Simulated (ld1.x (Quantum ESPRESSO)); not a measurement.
# berkelium (Bk): TM pseudisation with PW91, scalar-relativistic reference atom.

Input for ld1.x (Quantum ESPRESSO) 7.5:

```
&input
   title='Bk', zed=97., rel=1, dft='PW91', iswitch=3,
   config='[Rn] 5f8 6d1 7s2 7p0',
   nld=3, rlderiv=3.35, eminld=-6.0, emaxld=5.0, deld=0.02
 /
 &inputp
   pseudotype=2, tm=.true., lloc=1,
   nlcc=.true., rcore=0.85,
   file_pseudopw='Bk.UPF', file_wfcaegen='ae.wfc', file_wfcncgen='nc.wfc', file_beta='beta', file_chi='chi'
 /
3
6S  1  0   2.00   0.00  1.90  1.90  0.0
6D  3  2   1.00   0.00  3.10  3.10  0.0
6P  2  1   6.00   0.00  1.85  1.85  0.0
 &test
   configts(1)='6s2 6p6 6d1 7s2 7p0'
 /
```

Command:

```bash
ld1.x < Bk.in > Bk.out
```

The program printed (shortened: banner, matrices, multipoles, cross overlaps and the repeated all-electron block are left out):

```
Program LD1 v.7.5
     --------------------------- All-electron run ----------------------------

     Bk
     scalar relativistic calculation

     atomic number is 97.00
     dft =PW91   lsd =0 sic =0 latt =0  beta=0.20 tr2=1.0E-14
     Exchange-correlation= PW91
                           (   1   4   2   2   0   0   0)
     mesh =1295 r(mesh) =  99.51307 a.u. xmin = -7.00 dx = 0.01250
     1 Ry =  13.60569312 eV, c = 137.03599908

     n l     nl                  e(Ry)          e(Ha)          e(eV)
     1 0     1S 1( 2.00)     -9730.1908     -4865.0954   -132385.9900
     2 0     2S 1( 2.00)     -1857.3370      -928.6685    -25270.3575
     2 1     2P 1( 6.00)     -1510.1247      -755.0623    -20546.2932
     3 0     3S 1( 2.00)      -477.0612      -238.5306     -6490.7479
     3 1     3P 1( 6.00)      -381.9839      -190.9920     -5197.1563
     4 0     4S 1( 2.00)      -125.5005       -62.7503     -1707.5213
     4 1     4P 1( 6.00)       -94.5476       -47.2738     -1286.3859
     3 2     3D 1(10.00)      -306.7429      -153.3715     -4173.4498
     5 0     5S 1( 2.00)       -28.7468       -14.3734      -391.1198
     5 1     5P 1( 6.00)       -18.9338        -9.4669      -257.6071
     4 2     4D 1(10.00)       -65.9178       -32.9589      -896.8578
     6 0     6S 1( 2.00)        -4.2729        -2.1364       -58.1353
     5 2     5D 1(10.00)        -9.2914        -4.6457      -126.4159
     4 3     4F 1(14.00)       -36.4181       -18.2091      -495.4938
     6 1     6P 1( 6.00)        -1.9536        -0.9768       -26.5806
     5 3     5F 1( 8.00)        -0.5591        -0.2796        -7.6070
     6 2     6D 1( 1.00)        -0.1438        -0.0719        -1.9569
     7 0     7S 1( 2.00)        -0.3421        -0.1710        -4.6541
     7 1     7P 1( 0.00)        -0.0844        -0.0422        -1.1484

     final scf error:  3.7E-15 reached in  38 iterations

     Etot =  -64159.481850 Ry,  -32079.740925 Ha, -872934.220979 eV

     Ekin =   77500.833147 Ry,   38750.416574 Ha, 1054452.552576 eV
     Encl = -164270.860536 Ry,  -82135.430268 Ha,-2235018.917509 eV
     Eh   =   23655.228903 Ry,   11827.614451 Ha,  321845.785205 eV
     Exc  =   -1044.683363 Ry,    -522.341682 Ha,  -14213.641251 eV

     normalization and overlap integrals

     s(1S/1S) =  1.000000  <r> =   0.0126  <r2> =    0.0002  r(max) =   0.0074
     s(2S/2S) =  1.000000  <r> =   0.0528  <r2> =    0.0033  r(max) =   0.0445
     s(2P/2P) =  1.000000  <r> =   0.0500  <r2> =    0.0031  r(max) =   0.0388
     s(3S/3S) =  1.000000  <r> =   0.1363  <r2> =    0.0213  r(max) =   0.1256
     s(3P/3P) =  1.000000  <r> =   0.1419  <r2> =    0.0234  r(max) =   0.1304
     s(4S/4S) =  1.000000  <r> =   0.2935  <r2> =    0.0972  r(max) =   0.2795
     s(4P/4P) =  1.000000  <r> =   0.3188  <r2> =    0.1153  r(max) =   0.3013
     s(3D/3D) =  1.000000  <r> =   0.1295  <r2> =    0.0196  r(max) =   0.1068
     s(5S/5S) =  1.000000  <r> =   0.6004  <r2> =    0.4028  r(max) =   0.5771
     s(5P/5P) =  1.000000  <r> =   0.6791  <r2> =    0.5174  r(max) =   0.6378
     s(4D/4D) =  1.000000  <r> =   0.3298  <r2> =    0.1250  r(max) =   0.3051
     s(6S/6S) =  1.000000  <r> =   1.3154  <r2> =    1.9335  r(max) =   1.2066
     s(5D/5D) =  1.000000  <r> =   0.7874  <r2> =    0.7037  r(max) =   0.7138
     s(4F/4F) =  1.000000  <r> =   0.3214  <r2> =    0.1203  r(max) =   0.2626
     s(6P/6P) =  1.000000  <r> =   1.6536  <r2> =    3.0848  r(max) =   1.4554
     s(5F/5F) =  1.000000  <r> =   1.1859  <r2> =    1.7367  r(max) =   0.8939
     s(6D/6D) =  1.000000  <r> =   3.2029  <r2> =   12.6710  r(max) =   2.2262
     s(7S/7S) =  1.000000  <r> =   3.7637  <r2> =   16.0953  r(max) =   3.1988
     s(7P/7P) =  1.000000  <r> =   6.0134  <r2> =   41.7668  r(max) =   4.7721

     ------------------------ End of All-electron run ------------------------

     --------------------- Generating NC pseudopotential ---------------------

      Generating local pot.: lloc=1, matching radius rcloc =   1.8500

      Computing core charge for nlcc:

       r > 0.85 : true rho core
       r < 0.85 : rho core = a sin(br)/r    a=  60.24  b=   2.91

      Integrated core pseudo-charge :  31.17

      Wfc   6S  rcut= 1.916  Using Troullier-Martins method

      Wfc   6D  rcut= 3.081  Using Troullier-Martins method

     ------------------- End of pseudopotential generation -------------------

     Computing logarithmic derivative in   3.34196

       Warning: n=3, l=1 expected 1 nodes, found 0
       Setting wfc to zero for this iteration
       (This warning will only be printed once per wavefunction)

     Computing logarithmic derivative in   3.34196
     Computing the partial wave expansion
     R is outside the sphere for l=    0 j= 0.00
       no projector for channel:   1
     R is outside the sphere for l=    2 j= 0.00

     ---------------------- Testing the pseudopotential ----------------------

     Bk
     scalar relativistic calculation

     atomic number is 97.00   valence charge is 11.00
     dft =PW91   lsd =0 sic =0 latt =0  beta=0.20 tr2=1.0E-14
     mesh =1295 r(mesh) =  99.51307 xmin = -7.00 dx = 0.01250

     n l     nl             e AE (Ry)        e PS (Ry)    De AE-PS (Ry)
     1 0     6S   1( 2.00)       -4.27287       -4.27287        0.00000
     2 1     6P   1( 6.00)       -1.95364       -1.95365        0.00001
     3 2     6D   1( 1.00)       -0.14383       -0.14383       -0.00000
     2 0     7S   1( 2.00)       -0.34207       -0.37107        0.02900  !
     3 1     7P   1( 0.00)       -0.08440       -0.08440        0.00000

     eps = 7.5E-15  iter = 12

     Etot =  -64159.481850 Ry,  -32079.740925 Ha, -872934.220979 eV
     Etotps =  -150.142943 Ry,     -75.071472 Ha,   -2042.798810 eV

     Ekin =      18.240577 Ry,       9.120289 Ha,     248.175694 eV
     Encl =    -130.860515 Ry,     -65.430257 Ha,   -1780.448002 eV
     Ehrt =      54.863651 Ry,      27.431826 Ha,     746.458003 eV
     Ecxc =     -90.001155 Ry,     -45.000577 Ha,   -1224.528094 eV
     (Ecc =     -75.467116 Ry,     -37.733558 Ha,   -1026.782417 eV)
     Epseu=      -2.385502 Ry,      -1.192751 Ha,     -32.456410 eV

     ---------------------- End of pseudopotential test ----------------------
```

The potential misses its own reference levels by up to 0.4 eV. ld1.x takes every shell without a wave as core, so the model core holds the 7s electrons as well and exchange and correlation see them twice. This cancels in the reference configuration, but the file is broken for other ones, and its errors say nothing about a proper core correction.

Generation and configuration tests took about 4.3 s on one core of a shared server CPU.
